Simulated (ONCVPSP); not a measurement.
Building the ONCV potential for actinium (Ac) (Wu-Cohen, fully relativistic).

Ac (Z = 89), optimised norm-conserving Vanderbilt (ONCV), made with ONCVPSP 4.0.1 (Wu-Cohen, fully relativistic). Core [Rn], reference 6d1 7s2. Waves: 7s: rc 3.60 bohr, ncon 4, nbas 8, qcut 2.2 1/bohr, 2 projectors, debl 0.4 Ha; p scattering state at 0.2 Ha: rc 3.60 bohr, ncon 4, nbas 7, qcut 2.3 1/bohr, 2 projectors, debl 1.1 Ha; 6d: rc 2.90 bohr, ncon 4, nbas 7, qcut 3.1 1/bohr, 2 projectors, debl 3 Ha; f scattering state at 0.42 Ha: rc 2.90 bohr, ncon 3, nbas 7, qcut 3.7 1/bohr, 2 projectors, debl 1.3 Ha. Local part: polynomial inside 2.50 bohr (lpopt 5, dvloc0 4 Ha). Core correction: Teter function fitted to the true core (icmod 2), fcfact 0.6.

Open shells are filled in proportion to 2j + 1.

All-electron outer shells of the reference configuration (Wu-Cohen, scalar-relativistic, ld1.x):

```
shell  level (eV)  outermost node (bohr)  outermost maximum (bohr)
   6p      -20.12                   0.95                      1.75
   7s       -3.98                   1.90                      3.76
   6d       -2.27                   1.17                      2.65
```

**Question.** Is a potential produced?

**Answer.** No. ONCVPSP 4.0.1 stopped with "ERROR pspot: first pseudo wave function has node, program will stop": the optimised pseudo-wave of the first projector has a node, so the radial equation cannot be inverted for a potential. It happened in the s channel.

The ONCVPSP run behind this lasted 0.44 s of wall time on one thread (processor not recorded).
